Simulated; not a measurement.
A set of 12 reactions (ligand exchange), with CCSD(T)/CBS values in kJ/mol:

```tsv
reaction	ΔE
`N[SiH](O)S` + HCl → `N[SiH](S)Cl` + H₂O	-3.3
`FC(F)[O][ZnH]` + `C[SiH2]O` → `C[SiH2][O][ZnH]` + `OC(F)F`	-1.5
`[BH2][SbH][TeH]` + `C=C=N` → `BN=C=C` + `[SbH2][TeH]`	-105.0
`C[Se][Ti]([Cl])([Cl])[Cl]` + H–F → `[F][Ti]([Cl])([Cl])[Cl]` + `C[SeH]`	-36.2
`[CH3][Y]([CH3])[OH]` + NH₃ → `[CH3][Y]([CH3])[NH2]` + H₂O	76.5
`C[SiH](N)[SeH]` + HBr → `N[SiH]([SeH])Br` + CH₄	-108.0
`BBC` + `C[SiH](O)F` → `BBO[SiH](C)F` + CH₄	-123.1
`[SiH3]CS` + `OB(Cl)CF` → `FCB(Cl)O[SiH3]` + CH₃SH	-104.4
`[SiH3][O][AlH][SiH3]` + HBr → `[SiH3][O][AlH][Br]` + SiH₄	-166.6
`[NH2][AlH][SiH]([SiH3])Cl` + H₂Se → `[NH2][AlH][SeH]` + `[SiH3][SiH2]Cl`	-113.1
`C=C(F)O[SiH3]` + `[OH][Sn][F]` → `[F][Sn][O][SiH3]` + `C=C(O)F`	-27.0
`BBC` + `C[SiH2]N` → `CBN[SiH2]C` + BH₃	-143.2
```

Program: an electronic-structure code. Geometries: PBE0-D4/def2-TZVP. ΔE: electronic, gas phase. CCSD(T)/CBS is the MP2 limit (def2-TZVPP, def2-QZVPP) plus CCSD(T) − MP2 in def2-TZVPP, frozen cores. This one scheme is used for every species. DFT in def2-TZVPP. B3LYP here is the variant with VWN-RPA as its local correlation; programs differ in this. Elements past krypton have def2 core potentials. For Br, Sb, Se, Sn, Te, Ti, Y outer-core shells are correlated without core-valence functions, which leaves a few kJ/mol of doubt a bond. Scalar relativity is left out up to krypton. One conformer a species, not always the lowest.

(1) Give the mean, mean absolute and largest difference (level minus CCSD(T)/CBS, kJ/mol) for: PBE-D4, PBE0-D4, B3LYP-D4, ωB97M-V, PBE, r2SCAN, PBE0, HF/def2-TZVPP, MP2/def2-TZVPP, SCS-MP2/def2-TZVPP, CCSD(T)/def2-TZVPP, HF/def2-QZVPP, HF/CBS(def2), CCSD/CBS(def2). (An estimate is asked.)

The largest T1 diagnostic in the set is 0.025, for `C[Se][Ti]([Cl])([Cl])[Cl]` (customary mark 0.02).

CCSD(T)/CBS is a level of theory with its own doubt, and the functionals carry their triple-zeta basis error, so these figures describe this set and don't rank the functionals.

Answers

(1) Computed: 
```csv
level,mean,mean absolute,largest
PBE-D4,4.0,10.5,21.1
PBE0-D4,1.6,7.1,-16.7
B3LYP-D4,-2.0,5.9,-21.1
ωB97M-V,-2.4,5.1,-31.7
PBE,3.5,12.0,-29.3
r2SCAN,-1.1,7.0,-29.2
PBE0,1.2,8.2,-26.9
HF/def2-TZVPP,-10.8,13.5,-57.9
MP2/def2-TZVPP,-1.2,4.6,17.7
SCS-MP2/def2-TZVPP,-2.6,3.9,-8.6
CCSD(T)/def2-TZVPP,-0.1,3.2,-10.1
HF/def2-QZVPP,-11.1,13.9,-59.6
HF/CBS(def2),-11.1,13.9,-59.9
CCSD/CBS(def2),-1.6,2.3,-14.3
```

Wall-clock times of runs on species here (2 to 15 atoms): PBE-D4/def2-TZVPP single point (44 runs), 0.2 to 17 s each on 2 to 4 threads, plus one NVIDIA H100 GPU for one of the runs; B97M-V/def2-TZVPP single point (39 runs), 0.45 to 19 s each on 2 to 4 threads, plus one NVIDIA H100 GPU for one of the runs; MP2/def2-QZVPP single point (28 runs), 6 to 36 s each on 2 to 4 threads, plus one NVIDIA H100 GPU for one of the runs; PBE0-D4/def2-TZVP vibrational analysis (38 runs), 0.8 s to 3.7 min each on 2 to 4 threads, plus one NVIDIA H100 GPU for 2 of the runs. They ran on various AMD EPYC, Arm Neoverse and Intel Xeon processors (where recorded). Some hosts and some GPUs were shared, so the times are rough. The program was a development build.
